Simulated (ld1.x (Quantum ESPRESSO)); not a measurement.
**neptunium: one change to an ultrasoft potential, before and after**

Np (Z = 93), ultrasoft, made with ld1.x (Quantum ESPRESSO) 7.5 (PBE, scalar-relativistic). Core [Xe] 4f14 5d10, reference 5f4 6s2 6p6 6d1 7s2 7p0. Waves: 6s (bound): rcut 1.80, rcutus 2.50 bohr; 7s (bound): rcut 1.80, rcutus 2.50 bohr; 6p (bound): rcut 2.30, rcutus 2.85 bohr; 7p (bound, empty): rcut 2.30, rcutus 2.85 bohr; 6d (bound): rcut 2.45, rcutus 3.00 bohr; 6d channel at 3.45 Ry: rcut 2.45, rcutus 3.00 bohr; 5f (bound): rcut 1.05, rcutus 1.15 bohr; 5f channel at 0.8 Ry: rcut 1.05, rcutus 1.15 bohr. Local part: all-electron potential smoothed inside 2.80 bohr (lloc = -2). Core correction: Bessel-smoothed model core, default radius (core density twice the valence density). Augmentation charge: PSQ, radius 0.95 bohr.

All-electron outer shells of the reference configuration (PBE, scalar-relativistic, ld1.x):

| shell | level (eV) | outermost node (bohr) | outermost maximum (bohr) |
| --- | --- | --- | --- |
| 5p | -217.36 | 0.40 | 0.69 |
| 5d | -104.66 | 0.42 | 0.78 |
| 6s | -49.96 | 0.76 | 1.32 |
| 6p | -23.99 | 0.87 | 1.58 |
| 7s | -4.30 | 1.71 | 3.42 |
| 5f | -4.27 | 0.43 | 1.02 |
| 6d | -2.26 | 1.05 | 2.35 |
| 7p | -1.14 | 2.17 | 4.92 |

Change: reference 5f4 6s2 6p6 6d1 7s1 7p1.

Cutoffs: the cutoffs (Ry, on a coarse ladder) from which the occupation-weighted sum of valence levels, in a spherical-Bessel basis at the reference potential, stays within 10 and 1 mRy of its value at 400 Ry; they do not see the model core or the augmentation charge, which bear on the density cutoff. Errors are all-electron minus pseudo energies relative to the spin-unpolarised reference configuration.

Task: What does the change do?

Result: The potential gets neither clearly harder nor softer (100 Ry and 180 Ry → 100 Ry and 160 Ry); the f channel sets the loose cutoff, while the largest relative change is in p, which becomes harder; neither file shows a bound ghost.

| quantity | base | changed |
| --- | --- | --- |
| cutoff, loose | 100 Ry | 100 Ry |
| cutoff, tight | 180 Ry | 160 Ry |
| loose cutoff by channel (10 mRy a level) | s 12 Ry, p 8 Ry, d 8 Ry, f 90 Ry | s 12 Ry, p 12 Ry, d 8 Ry, f 90 Ry |
| bound ghosts | none | none |
| largest error over its own tests, meV | -31 | -13 |
| s: phases at 3.23 bohr within 0.05 rad from the reference energy up to (Ry; the scan ends near 5) | 4.6 | 4.8 |
| p: phases at 3.23 bohr within 0.05 rad from the reference energy up to (Ry; the scan ends near 5) | 3.8 | 3.7 |
| d: phases at 3.23 bohr within 0.05 rad from the reference energy up to (Ry; the scan ends near 5) | to the end of the scan | to the end of the scan |
| f: phases at 3.23 bohr within 0.05 rad from the reference energy up to (Ry; the scan ends near 5) | to the end of the scan | 5.0 |
| lowest overlap eigenvalue by channel | s 0.07, p 0.08, d 0.86, f 1.00 | s 0.07, p 0.09, d 0.85, f 1.00 |

Run times: of two timed runs behind this, the shorter took 3.7 s of wall time and the longer 3.9 s, on one thread (processor not recorded).
